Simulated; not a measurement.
CH7BFGaSi, SMILES `F[CH]([GaH2])B[SiH3]`. Charge 0, multiplicity 1.

Z-matrix (Å, degrees):
```
Ga
C 1 2.356
Si 1 2.754 2 70.7
B 1 2.278 2 36.7 3 39.9
H 1 1.556 2 96.3 3 -113.8
H 1 1.559 2 131.6 3 89.2
F 2 1.357 1 99.1 3 82.8
H 2 1.090 1 111.3 3 -162.4
H 3 1.554 1 47.9 2 -144.7
H 3 1.482 1 119.8 2 135.9
H 3 1.483 1 124.0 2 -70.7
H 4 1.195 1 104.2 2 116.0
```

Problem. What are the harmonic wavenumbers in cm⁻¹ at PBE0-D4/def2-TZVP (finite differences of forces, unscaled)? (Estimate.)

Solution. The calculation gave: 102, 137, 161, 210, 291, 302, 429, 447, 453, 536, 565, 647, 705, 713, 763, 854, 891, 915, 929, 1027, 1103, 1279, 1429, 1888, 1997, 2021, 2240, 2256, 2627, 3140.

Problem. Is this a minimum?

Solution. Yes, all 30 modes are real.

Problem. Give the ideal-gas thermochemistry at 298.15 K and 1 bar (rigid rotor, harmonic oscillator; point group C1, symmetry number 1).

Solution. Zero-point energy 185.8 kJ/mol; H(298) − E = 209.7 kJ/mol; entropy 368.6 J/(mol·K), of which translation 171.1, rotation 117.0, vibration 80.5; G(298) − E = 99.8 kJ/mol.

Wall times of runs on this molecule (12 atoms): PBE0-D4/def2-TZVP relaxation, 49 s; PBE0-D4/def2-TZVP vibrational analysis, 4 min. They ran on 4 threads of Arm Neoverse V1. The hosts were shared, and the program was a development build.
